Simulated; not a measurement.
Born–Oppenheimer molecular dynamics of Ge2H6 (8 atoms, charge 0, multiplicity 1). It starts from a relaxed structure.

Method: RKS PBE/def2-SVP.

| Quantity | Value |
| --- | --- |
| ensemble | NVT, Langevin thermostat |
| time step | 0.5 fs |
| steps asked | 300 |
| set temperature | 1500 K |
| friction | 0.5 /fs |
| seed | 396619 |

Frames 2.5 fs apart, positions in Å, forces in eV/Å.

Velocities at 95.0 fs (Å/ps):

```
Ge 7.34 2.25 0.84
Ge 9.42 3.39 1.54
H -18.61 -97.31 -34.82
H -40.95 -13.24 -15.57
H 75.56 35.04 -6.88
H -38.00 15.57 -41.20
H -29.16 35.44 -31.45
H 6.00 -5.79 -28.46
```

```xyz
8
Properties=species:S:1:pos:R:3:forces:R:3 time_fs=95.0 energy_less_start_eV=1.240 T=1978
Ge 0.094 -0.045 -0.040 2.57 0.43 -0.77
Ge -0.078 0.111 2.385 -1.24 -0.21 0.84
H -1.197 -1.003 2.693 0.66 0.26 -0.09
H 1.283 -0.280 2.920 0.52 -0.34 0.38
H -0.612 1.274 3.387 0.38 -0.28 -1.11
H 1.478 0.608 -0.909 -0.65 -1.15 1.45
H -0.435 1.148 -0.701 -1.90 0.97 -0.81
H -0.044 -1.487 -0.621 -0.34 0.30 0.13
8
Properties=species:S:1:pos:R:3:forces:R:3 time_fs=97.5 energy_less_start_eV=1.182 T=1290
Ge 0.111 -0.044 -0.032 2.08 1.19 -1.35
Ge -0.070 0.106 2.391 -0.16 -1.71 0.93
H -1.215 -1.123 2.642 1.16 1.10 -0.09
H 1.363 -0.350 2.955 -0.70 0.02 -0.15
H -0.491 1.263 3.366 -0.02 0.07 -0.66
H 1.483 0.650 -0.919 -0.79 -1.27 1.45
H -0.512 1.171 -0.705 -1.37 -0.01 -0.26
H -0.086 -1.526 -0.545 -0.19 0.60 0.13
8
Properties=species:S:1:pos:R:3:forces:R:3 time_fs=100.0 energy_less_start_eV=1.345 T=2406
Ge 0.124 -0.039 -0.021 1.80 2.47 -0.94
Ge -0.059 0.102 2.389 0.60 -2.26 0.68
H -1.321 -1.107 2.539 1.58 1.27 0.19
H 1.470 -0.259 3.059 -1.58 -0.12 -0.64
H -0.381 1.275 3.290 -0.46 0.71 -0.07
H 1.442 0.657 -0.836 -0.39 -1.22 1.16
H -0.507 1.201 -0.710 -1.22 -0.43 -0.01
H -0.080 -1.478 -0.430 -0.32 -0.43 -0.36
8
Properties=species:S:1:pos:R:3:forces:R:3 time_fs=102.5 energy_less_start_eV=1.621 T=1173
Ge 0.124 -0.028 -0.012 0.25 4.74 -0.23
Ge -0.042 0.103 2.408 0.90 -1.67 0.12
H -1.350 -0.968 2.494 1.45 0.73 0.47
H 1.528 -0.118 3.108 -1.77 -0.43 -0.68
H -0.366 1.331 3.187 -0.58 1.07 0.19
H 1.302 0.653 -0.750 0.96 -0.67 0.34
H -0.556 1.394 -0.721 -0.54 -1.82 0.70
H -0.076 -1.402 -0.377 -0.66 -1.95 -0.91
8
Properties=species:S:1:pos:R:3:forces:R:3 time_fs=105.0 energy_less_start_eV=1.367 T=2494
Ge 0.120 -0.010 -0.003 0.44 4.42 -0.33
Ge -0.018 0.095 2.402 2.29 -0.39 0.00
H -1.198 -0.876 2.521 0.07 -0.59 0.62
H 1.561 -0.018 3.097 -1.76 -0.60 -0.68
H -0.373 1.333 3.117 -0.65 1.40 0.35
H 1.304 0.661 -0.748 0.89 -0.68 0.35
H -0.593 1.296 -0.745 -0.65 -1.39 0.64
H -0.095 -1.386 -0.327 -0.62 -2.17 -0.96
8
Properties=species:S:1:pos:R:3:forces:R:3 time_fs=107.5 energy_less_start_eV=1.071 T=1597
Ge 0.112 0.001 -0.009 1.24 2.31 -0.75
Ge -0.011 0.085 2.388 3.07 1.50 0.57
H -1.112 -0.864 2.511 -0.98 -1.68 0.70
H 1.620 -0.050 3.058 -2.13 -0.34 -0.68
H -0.539 1.330 3.120 -0.03 0.39 -0.13
H 1.377 0.640 -0.782 0.02 -0.88 0.71
H -0.676 1.107 -0.767 -0.94 -0.41 0.18
H -0.126 -1.447 -0.274 -0.26 -0.90 -0.59
8
Properties=species:S:1:pos:R:3:forces:R:3 time_fs=110.0 energy_less_start_eV=0.992 T=1166
Ge 0.115 0.003 -0.005 1.65 1.62 -0.95
Ge -0.012 0.091 2.369 0.86 0.29 1.23
H -1.212 -0.895 2.519 0.49 -0.61 0.26
H 1.469 -0.054 3.127 -1.38 -0.39 -0.62
H -0.677 1.202 3.196 0.06 0.71 -0.20
H 1.369 0.596 -0.888 -0.15 -0.99 1.00
H -0.665 1.052 -0.767 -1.33 0.09 -0.08
H -0.189 -1.461 -0.141 -0.20 -0.73 -0.63
8
Properties=species:S:1:pos:R:3:forces:R:3 time_fs=112.5 energy_less_start_eV=1.262 T=985
Ge 0.114 0.008 0.004 2.25 2.29 -0.83
Ge -0.004 0.099 2.363 -1.62 0.01 1.21
H -1.225 -1.050 2.384 1.30 0.59 0.37
H 1.326 -0.111 3.124 0.03 -0.52 -0.03
H -0.689 1.215 3.267 0.24 -0.04 -0.64
H 1.354 0.710 -0.884 -0.19 -1.31 1.07
H -0.632 1.025 -0.775 -1.78 0.44 -0.34
H -0.206 -1.424 -0.019 -0.22 -1.46 -0.83
8
Properties=species:S:1:pos:R:3:forces:R:3 time_fs=115.0 energy_less_start_eV=1.452 T=745
Ge 0.127 0.006 0.012 0.63 3.67 -1.74
Ge -0.006 0.107 2.362 -4.80 0.83 -0.01
H -1.241 -1.039 2.386 1.37 0.70 0.38
H 1.187 -0.070 3.061 3.00 -1.07 1.65
H -0.672 1.273 3.315 0.36 -0.50 -1.09
H 1.300 0.679 -0.857 0.33 -0.99 0.76
H -0.707 1.087 -0.865 -0.58 -0.92 0.81
H -0.190 -1.409 -0.096 -0.31 -1.72 -0.76
8
Properties=species:S:1:pos:R:3:forces:R:3 time_fs=117.5 energy_less_start_eV=1.355 T=842
Ge 0.123 0.014 0.010 -0.84 1.66 -0.64
Ge -0.004 0.116 2.366 -3.88 0.75 0.49
H -1.294 -0.969 2.323 1.44 0.52 0.56
H 1.213 -0.048 3.123 1.86 -0.98 0.97
H -0.670 1.259 3.356 0.36 -0.42 -1.17
H 1.216 0.647 -0.765 1.88 -0.22 -0.32
H -0.720 1.051 -0.868 -0.77 -0.68 0.68
H -0.210 -1.449 -0.111 -0.05 -0.63 -0.59
8
Properties=species:S:1:pos:R:3:forces:R:3 time_fs=120.0 energy_less_start_eV=1.253 T=1883
Ge 0.127 0.030 0.007 -2.27 0.23 0.11
Ge 0.008 0.132 2.365 -2.95 0.69 0.62
H -1.240 -0.915 2.272 0.95 0.19 0.70
H 1.204 -0.127 3.180 1.32 -0.92 0.54
H -0.616 1.251 3.355 0.19 -0.18 -0.99
H 1.213 0.647 -0.637 3.28 0.64 -1.23
H -0.755 0.979 -0.918 -0.66 -0.54 0.68
H -0.181 -1.468 -0.138 0.15 -0.11 -0.42
8
Properties=species:S:1:pos:R:3:forces:R:3 time_fs=122.5 energy_less_start_eV=1.150 T=2132
Ge 0.127 0.050 -0.005 -2.91 -1.16 0.00
Ge 0.020 0.140 2.369 -2.88 0.71 0.36
H -1.218 -0.909 2.191 0.78 0.33 0.88
H 1.186 -0.266 3.168 1.25 -0.90 0.46
H -0.524 1.315 3.357 0.17 -0.43 -1.02
H 1.234 0.613 -0.627 3.55 0.99 -1.49
H -0.852 0.800 -1.015 -0.34 -0.24 0.83
H -0.150 -1.512 -0.228 0.39 0.71 -0.02
```

Of the whole run (150 fs, mean temperature of the second half 1558 K): A run of 0.15 ps of so small a system gives no equilibrium averages. The friction is so strong that the motion is overdamped, so the time scale means little.

Time of the run: 12 min on 1 thread of Arm Neoverse V1, on a shared host, peak memory 0.12 GiB.
